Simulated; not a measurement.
Correlation energies from several functionals, in hartree. Species: Sb [Kr] 4d10 5s2 5p3; Bh [Rn] 5f14 6d5 7s2; Ga+ [Ar] 3d10 4s2. All-electron calculation, non-relativistic Kohn-Sham, r2SCAN, spin-polarised, spherical densities, point nucleus; meta-GGA in the generalised Kohn-Sham scheme. Program: a radial shooting solver on a logarithmic mesh with Libxc functionals. Every spin shell is full or empty, so the densities are truly spherical. Functionals are evaluated on that one density, not self-consistently.

| functional | Sb | Bh | Ga+ |
|---|---|---|---|
| PW92 | -4.8339 | -11.541 | -2.7148 |
| VWN5 | -4.8554 | -11.586 | -2.7276 |
| Wigner | -2.6493 | -5.7074 | -1.5958 |
| Chachiyo | -4.7692 | -11.422 | -2.6740 |
| PBE | -2.7041 | -6.9797 | -1.4328 |
| PBEsol | -3.0594 | -7.7621 | -1.6424 |
| LYP | -2.5538 | -5.9048 | -1.4573 |
| PW91 | -2.9209 | -7.4608 | -1.5570 |
| AM05 | -4.5060 | -10.945 | -2.5014 |
| OP (B88) | -2.4748 | -5.8161 | -1.4041 |
| SCAN | -2.6981 | -7.0461 | -1.4500 |
| r2SCAN | -2.7142 | -7.0476 | -1.4589 |

Timing: 3 timed runs behind this took 0.19 to 0.43 s of wall time each, on one thread (processor not recorded).
